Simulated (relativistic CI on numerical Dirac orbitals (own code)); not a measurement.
**Energy levels of Hs XIV**

Computed by Dirac-Coulomb-Breit CI, KLI orbitals optimised for each configuration, model QED (radiative potential, 1s self-energy scaled to tabulated hydrogen-like ionisation energies), unscaled Slater integrals (own radial code, finite nucleus).

Configurations in the expansion (outside the closed core [Xe] 4f14 5d10): 5f9 6s2 6p6, 5f11 6s2 6p4, 5f10 6s2 6p5, 5f11 6p6, 5f10 6s 6p6, 5f11 6s 6p5, 5f8 6s2 6p6 7s, 5f10 6p6 7s. Levels of other configurations are missing.

```csv
No.,Configuration,Term,J,E (cm⁻¹),%,Next component (%),Landé g
1,5f11 6s2 6p4,6K°,19/2,0.0,61,35 4L°,1.216
2,5f11 6s2 6p4,4K°,17/2,9327.5,47,35 6I°,1.210
3,5f11 6s2 6p4,4I°,15/2,13303.6,51,14 6H°,1.191
4,5f11 6s2 6p4,4H°,13/2,14817.7,45,21 2I°,1.187
5,5f11 6s2 6p4,4G°,11/2,19906.8,28,28 2H°,1.151
6,5f11 6s2 6p4,4I°,15/2,23253.2,45,31 6H°,1.206
7,5f11 6s2 6p4,4H°,13/2,23359.3,42,20 2I°,1.203
8,5f11 6s2 6p4,2F°,7/2,23483.2,27,23 2G°,1.134
9,5f11 6s2 6p4,4F°,9/2,26474.2,29,25 2G°,1.173
10,5f11 6s2 6p4,4G°,11/2,26748.9,38,20 2H°,1.209
11,5f11 6s2 6p4,4H°,13/2,30173.7,36,19 2I°,1.183
12,5f11 6s2 6p4,2D°,5/2,31854.3,24,23 4P°,1.257
13,5f11 6s2 6p4,2P°,1/2,34005.0,38,26 4P°,1.430
14,5f11 6s2 6p4,4F°,9/2,34796.4,29,24 2G°,1.170
15,5f11 6s2 6p4,4D°,7/2,37267.6,30,20 2F°,1.276
16,5f11 6s2 6p4,4G°,11/2,37949.1,26,22 2H°,1.180
17,5f11 6s2 6p4,2D°,5/2,38990.9,24,23 2F°,1.063
18,5f11 6s2 6p4,2F°,7/2,39199.4,24,19 4G°,1.077
19,5f11 6s2 6p4,4I°,15/2,39418.4,59,16 6K°,1.162
20,5f11 6s2 6p4,2P°,3/2,39672.7,23,23 4D°,1.209
21,5f11 6s2 6p4,6K°,17/2,41703.6,41,29 4L°,1.152
22,5f11 6s2 6p4,6I°,15/2,45292.3,33,22 4K°,1.149
23,5f11 6s2 6p4,4I°,13/2,47717.1,25,17 6I°,1.140
24,5f11 6s2 6p4,4F°,9/2,47872.5,27,26 2G°,1.165
25,5f11 6s2 6p4,2H°,11/2,48032.0,27,20 4G°,1.128
26,5f11 6s2 6p4,2F°,7/2,49126.0,26,23 4D°,1.264
27,5f11 6s2 6p4,2D°,5/2,49611.4,24,17 4D°,1.291
28,5f11 6s2 6p4,4F°,9/2,50751.2,20,18 4G°,1.159
29,5f11 6s2 6p4,4H°,9/2,52145.1,23,20 4F°,1.101
30,5f11 6s2 6p4,4H°,11/2,53176.0,20,18 4G°,1.159
31,5f11 6s2 6p4,2D°,3/2,53828.2,20,19 2P°,1.257
32,5f11 6s2 6p4,2P°,1/2,58159.0,35,21 4D°,1.289
33,5f11 6s2 6p4,4F°,9/2,58169.7,21,13 4H°,1.153
34,5f11 6s2 6p4,2P°,3/2,58736.3,30,15 2D°,1.303
35,5f11 6s2 6p4,4D°,7/2,58738.2,21,13 4G°,1.092
36,5f11 6s2 6p4,6G°,13/2,59774.6,20,20 2I°,1.124
37,5f11 6s2 6p4,6H°,13/2,60510.0,26,24 4I°,1.185
38,5f11 6s2 6p4,4G°,11/2,60698.9,22,17 4I°,1.118
39,5f11 6s2 6p4,2G°,9/2,60843.3,25,22 4F°,1.188
40,5f11 6s2 6p4,2D°,5/2,61243.1,29,19 2F°,1.111
41,5f11 6s2 6p4,4I°,15/2,62540.0,31,30 6H°,1.178
42,5f11 6s2 6p4,4G°,5/2,62587.2,23,16 6H°,0.914
43,5f11 6s2 6p4,6G°,11/2,63105.1,27,22 4H°,1.192
44,5f11 6s2 6p4,6P°,7/2,63699.9,25,18 4D°,1.327
45,5f11 6s2 6p4,4G°,9/2,64327.3,22,17 2G°,1.115
46,5f11 6s2 6p4,2F°,7/2,64669.4,20,19 4F°,1.161
47,5f11 6s2 6p4,4L°,19/2,66183.3,52,28 2M°,1.124
48,5f11 6s2 6p4,4H°,13/2,66703.3,27,27 4I°,1.132
49,5f11 6s2 6p4,2H°,11/2,66829.4,25,16 4G°,1.142
50,5f11 6s2 6p4,2L°,17/2,67033.7,34,34 4K°,1.100
51,5f11 6s2 6p4,4G°,7/2,67223.4,17,17 4F°,1.101
52,5f11 6s2 6p4,4D°,5/2,67393.7,23,15 2F°,1.223
53,5f11 6s2 6p4,4F°,3/2,67899.5,28,16 2P°,1.077
54,5f11 6s2 6p4,4D°,7/2,68579.4,22,19 4F°,1.195
55,5f11 6s2 6p4,4D°,3/2,70499.3,36,21 4P°,1.296
56,5f11 6s2 6p4,4F°,5/2,70610.0,24,15 2D°,1.087
57,5f11 6s2 6p4,4K°,15/2,71751.3,23,23 2K°,1.085
58,5f11 6s2 6p4,2D°,3/2,71838.5,27,21 4P°,1.134
59,5f11 6s2 6p4,4G°,11/2,72819.1,27,17 2H°,1.120
60,5f11 6s2 6p4,4F°,9/2,73122.1,21,17 2H°,1.121
61,5f11 6s2 6p4,2H°,11/2,73605.3,29,22 4G°,1.116
62,5f11 6s2 6p4,6F°,11/2,74943.4,22,15 4G°,1.176
63,5f11 6s2 6p4,4F°,9/2,75722.3,23,13 4G°,1.188
64,5f11 6s2 6p4,4F°,7/2,76230.4,20,19 2G°,1.101
65,5f11 6s2 6p4,4P°,3/2,77132.8,19,18 4D°,1.338
66,5f11 6s2 6p4,4D°,1/2,77270.3,33,26 2P°,1.061
67,5f11 6s2 6p4,2H°,9/2,78357.4,18,16 2G°,1.109
68,5f11 6s2 6p4,2I°,13/2,78457.7,32,19 2K°,1.047
69,5f11 6s2 6p4,2F°,5/2,79058.8,21,20 2D°,1.094
70,5f11 6s2 6p4,2I°,13/2,79609.0,23,22 4I°,1.082
```

Energies count from the lowest computed level; ° marks odd parity.

The mean weight of the leading LS term, summed over parents, in these 70 levels is 29 %, and that of the leading jj configuration (from the same eigenvectors) 81 %, so jj coupling describes them better and the LS labels are nominal.

At this charge energies of transitions that change n are usually good to better than 1 %, and those within a shell (Δn = 0) to a few per cent. Terms inside the open d or f shell come out 10 to 20 % too wide with unscaled integrals. Levels and lines within the n = 5 or 6 shells can be off by up to 10 % or somewhat more, and those that change n by about 2 %, since core polarisation is missing. The computed lowest level isn't the tabulated ground level, which NIST ASD gives as 5f9 6H°15/2.

LS names give the leading component of a level, which can be under half, so a name can repeat, a term be missing and a line seem to break the LS rules.

The run behind this needed 2.7 s (wall time) on one thread (processor not recorded).
